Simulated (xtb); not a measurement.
ClGa (SMILES [Cl][Ga]), singlet, geometry from GFN2-xTB (such geometries of metal compounds can be far from the true shape); xtb with GFN2-xTB with ALPB(water).

Starting point, a job that works:

The xtb input:
```
$ xtb mol.xyz --gfn 2 --chrg 0 --uhf 0 --alpb water --json

# file mol.xyz
2

Ga    -0.00000000    -0.00000000    -0.76826451
Cl     0.00000000     0.00000000     1.40095293
```

It converges to -5.84497 Eh.

Edit:
```diff
-$ xtb mol.xyz --gfn 2 --chrg 0 --uhf 0 --alpb water --json
+$ xtb mol.xyz --gfn 3 --chrg 0 --uhf 0 --alpb water --json
```

Problem. What does the program do after this edit?

Solution. --gfn 3 names no method. The program accepts it and gives the same energy as the correct input, -5.84497 Eh, so here the slip does no harm.

Edit:
```diff
 2
-
```

Problem. What does the program do after this edit?

Solution. The XYZ file lacks its comment line. The program stops before any SCF cycle: `-1- Error: Atom number missmatch in xyz file`.

Edit:
```diff
 # file mol.xyz
-2
+3
```

Problem. What happens when this is run?

Solution. The first line of the XYZ file counts one atom too many. The program stops before any SCF cycle: `-1- Error: Atom number missmatch in xyz file`.

Edit:
```diff
-Cl     0.00000000     0.00000000     1.40095293
+Cl    0,00000000    0.00000000    1.40095293
```

Problem. What does the program do after this edit?

Solution. A coordinate of atom 2 has a decimal comma. The program accepts it and gives the same energy as the correct input, -5.84497 Eh. That coordinate is zero, so losing the digits after the comma would change nothing: the slip does no harm here, but this does not show that a nonzero coordinate would be read correctly.
